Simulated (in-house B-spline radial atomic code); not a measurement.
Radial electron density of the berkelium ion Bk⁷⁺, [Kr] (4d3/2)3 (4d5/2)6 4f14 5s2 5p6 5d10 5f5 6s2 6p6. Level of theory: Dirac-Hartree-Fock, average of the jj configuration, Fermi nucleus of rms radius 5.81532 fm; calculated with a B-spline radial code for spherical atoms.

Columns: r (bohr), 4πr²n(r) (electrons per bohr), bar.

```
0.000256    4.783 #
0.000317     6.54 ##
0.000394    8.911 ##
0.000489    12.02 ###
0.000606    16.07 ####
0.000752    21.34 #####
0.000933     28.1 #######
 0.00116    36.72 #########
 0.00144    47.35 ###########
 0.00178    59.93 ##############
 0.00221    74.95 #################
 0.00275    92.03 #####################
 0.00341    109.8 ##########################
 0.00423    127.2 ##############################
 0.00524      142 #################################
 0.00651    152.1 ###################################
 0.00807    155.3 ####################################
    0.01    151.5 ###################################
  0.0124      143 #################################
  0.0154    135.8 ################################
  0.0191    137.3 ################################
  0.0237    151.6 ###################################
  0.0295    174.1 ########################################
  0.0365    189.2 ############################################
  0.0453    184.5 ###########################################
  0.0563    164.1 ######################################
  0.0698    153.5 ####################################
  0.0866    168.9 #######################################
   0.107    186.7 ###########################################
   0.133    169.9 ########################################
   0.165    130.6 ##############################
   0.205    120.4 ############################
   0.255    135.7 ################################
   0.316      121 ############################
   0.392     76.9 ##################
   0.487    50.97 ############
   0.604    46.98 ###########
   0.749    38.75 #########
   0.929     25.8 ######
    1.15    17.15 ####
    1.43    10.82 ###
    1.78    4.981 #
     2.2    1.459 
    2.73   0.2277 
    3.39  0.01666 
    4.21 0.000482 
    5.22 4.637e-06
```

On this grid the curve has 4 maxima, near 0.00807, 0.0365, 0.107, 0.255 bohr.

The 5f7/2 radial function P(r) = rR(r), positive near the nucleus, with its small component Q(r) (sign convention: Q ≈ (P' + κP/r)/2c):

```json
{"r (bohr)": "0.0191", "P": "0.001926", "Q": "-0.0001605"}
{"r (bohr)": "0.0295", "P": "0.008487", "Q": "-0.0006882"}
{"r (bohr)": "0.0453", "P": "0.03279", "Q": "-0.002565"}
{"r (bohr)": "0.0698", "P": "0.1088", "Q": "-0.008137"}
{"r (bohr)": "0.107", "P": "0.282", "Q": "-0.02005"}
{"r (bohr)": "0.165", "P": "0.5239", "Q": "-0.03567"}
{"r (bohr)": "0.255", "P": "0.5433", "Q": "-0.03896"}
{"r (bohr)": "0.392", "P": "-0.0133", "Q": "-0.01737"}
{"r (bohr)": "0.604", "P": "-0.8526", "Q": "0.01131"}
{"r (bohr)": "0.929", "P": "-1.091", "Q": "0.01894"}
{"r (bohr)": "1.43", "P": "-0.6359", "Q": "0.009872"}
{"r (bohr)": "2.2", "P": "-0.171", "Q": "0.00231"}
{"r (bohr)": "3.39", "P": "-0.01495", "Q": "0.0001832"}
```

Time and hardware: the run behind this took 1.7 s (wall time) on one thread (processor not recorded).
